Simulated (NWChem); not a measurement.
```json
[
 {"": "A", "SMILES": "C#CB(C)O", "formula": "C3H5BO", "geometry optimised at": "PBE0/def2-SVP"},
 {"": "B", "SMILES": "[SeH][Al]([F])[CH3]", "formula": "CH4AlFSe", "geometry optimised at": "PBE0/def2-SVP"},
 {"": "C", "SMILES": "[InH3]", "formula": "InH3", "geometry optimised at": "PBE-D3(BJ)/def2-SVP"},
 {"": "D", "SMILES": "C[NH][In]([Cl])[Cl]", "formula": "CH4Cl2InN", "geometry optimised at": "PBE0/def2-SVP"}
]
```

Problem. Rank by dipole moment, lowest first, as NWChem gives it at PBE0/def2-SVPD; def2 core potentials past Kr. Flexible species stand in one conformer each, which need not be the lowest.

Solution. C (0.00 D), A (1.43 D), B (2.50 D), D (3.14 D)
